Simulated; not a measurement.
Results of a calculation; reference values are marked as such.
Ac+, configuration [Rn] 7s2 (the NIST ground configuration).

Code: a radial shooting solver on a logarithmic mesh with Libxc functionals. Model: scalar-relativistic Kohn-Sham, PBEsol, spin-polarised, spherical densities, finite nucleus; Fermi nuclear charge, rms radius 5.6697 fm.

Energy parts (hartree):
total: -25684.8663
kinetic: 29779.8856
electron-nucleus: -64637.7400
Hartree: 9611.0227
exchange-correlation: -438.0346

Orbitals (lengths in bohr, moments of r in powers of bohr; <r^-3> diverges for s and p1/2):
orbital,occ.,eigenvalue (hartree),<r>,<r^-3>,<r^2>
1s,2,-3930.774,0.01434,-,0.0002874
2s,2,-725.9769,0.06023,-,0.004313
2p,6,-610.1623,0.05563,41290,0.003792
3s,2,-181.2400,0.1553,-,0.02763
3p,6,-148.7874,0.1588,9883,0.02927
3d,10,-119.0759,0.1442,1131,0.02432
4s,2,-45.21439,0.3379,-,0.1288
4p,6,-34.59308,0.3626,2550,0.1493
4d,10,-23.38330,0.3774,263.8,0.1640
4f,14,-11.32012,0.3787,57.69,0.1688
5s,2,-9.90810,0.7142,-,0.5701
5p,6,-6.69813,0.8046,572.4,0.7267
5d,10,-3.20796,0.9608,46.62,1.050
6s,2,-1.75249,1.595,-,2.840
6p,6,-0.99491,1.956,90.75,4.299
7s,2,-0.34216,3.919,-,17.12

The highest occupied level is 7s at -9.311 eV. Summed over all electrons, <r^2> = 87.37 bohr^2, which gives a Langevin (diamagnetic) susceptibility term of -69.2 x 10^-6 cm^3/mol.

The calculation behind this took 0.24 s of wall time on one thread (processor not recorded).
